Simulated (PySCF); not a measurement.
Two species compared at the same levels of theory.

First species: BCl2(NH2).
Cartesian coordinates in Å at the PBE0-D3(BJ)/def2-SVP level; atoms count from 1:
```xyz
6
BCl2H2N angstrom
B      0.287    0.501    0.005
Cl     1.988    0.548    0.476
Cl    -0.531    2.000   -0.445
N     -0.402   -0.703   -0.009
H     -1.377   -0.767   -0.272
H      0.034   -1.579    0.244
```

Second species: SnH2Me(OAc), C3H8O2Sn.
SMILES: `[CH3][SnH2][O]C(C)=O`

Levels: wB97X-D/def2-SVPD for HOMO energy, LUMO energy, HOMO–LUMO gap and static isotropic polarisability; TDDFT wB97X-D/def2-SVPD for lowest singlet excitation; TDA wB97X-D/def2-SVPD for lowest triplet excitation (Tamm–Dancoff). Geometries: PBE0-D3(BJ)/def2-SVP. Each structure is a single optimised conformer of the isolated species (atoms past krypton carry core potentials, spin–orbit coupling is left out); the electronic structure was computed with PySCF and density fitting.

(1) Which has the higher T1 energy?

(2) Which has the higher HOMO–LUMO gap?

(3) Which has the higher S1 energy?

(4) Which has the higher HOMO energy?

(5) Which has the higher static isotropic polarisability?

(6) Which has the higher LUMO energy?

Results:

(1) The first: 6.42 eV against 5.68 eV, a difference of 0.74 eV.

(2) The first: 12.00 eV against 11.10 eV, a difference of 0.90 eV.

(3) The first: 7.45 eV against 6.10 eV, a difference of 1.35 eV.

(4) The second: -9.76 eV against -10.60 eV, a difference of 0.84 eV.

(5) The second: 82.5 au against 49.8 au, a difference of 32.7 au.

(6) The first: 1.40 eV against 1.34 eV, a difference of 0.06 eV.

On the first: The vertical singlet–triplet gap S1 − T1 is 1.03 eV (TDDFT singlet less Tamm–Dancoff triplet; S1: HOMO−1→LUMO+1, weight 0.99; T1: HOMO→LUMO+1, weight 0.93). The 10 singlets span 7.45 to 9.06 eV, and their oscillator strengths add up to 0.63.

On the second: S1 lies 5.00 eV below the HOMO–LUMO gap. The polarisability is 12.22 Å³ as a volume (1 au = 0.148185 Å³). Atoms past krypton carry effective core potentials; spin–orbit coupling is left out.

Run times: of two timed runs behind this (TDDFT wB97X-D/def2-SVPD; inputs of 6 to 14 atoms), the shorter needed 6.2 s of wall time and the longer 7.5 min, on one thread of AMD EPYC (where recorded). Some hosts were shared with other jobs.
